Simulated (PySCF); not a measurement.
Constitutional and geometric isomers with formula C2H2ClF. Isolated molecules, 0 K electronic values unless said otherwise. Strings in code marks are SMILES.

All values below come from PBE0-D4/def2-TZVP (PySCF). Excitations are Tamm–Dancoff values on a coarser integration grid. The basis has no diffuse functions, so Rydberg states are missing or too high.

```
species     brightest of the four lowest singlets (TDA) (eV)  HOMO–LUMO gap (eV)  S1 excitation (TDA) (eV)  T1 excitation (TDA) (eV)
----------  ------------------------------------------------  ------------------  ------------------------  ------------------------
`C=C(F)Cl`                                                 ?                7.56                      6.84                      4.32
`F/C=C/Cl`                                              7.23                7.25                         ?                      4.11
`F/C=C\Cl`                                              7.46                7.40                      6.57                         ?
```

Question: Complete the blanks.

Answer: 
- `C=C(F)Cl`, brightest of the four lowest singlets (TDA) (eV): 7.58
- `F/C=C/Cl`, S1 excitation (TDA) (eV): 6.46
- `F/C=C\Cl`, T1 excitation (TDA) (eV): 4.24
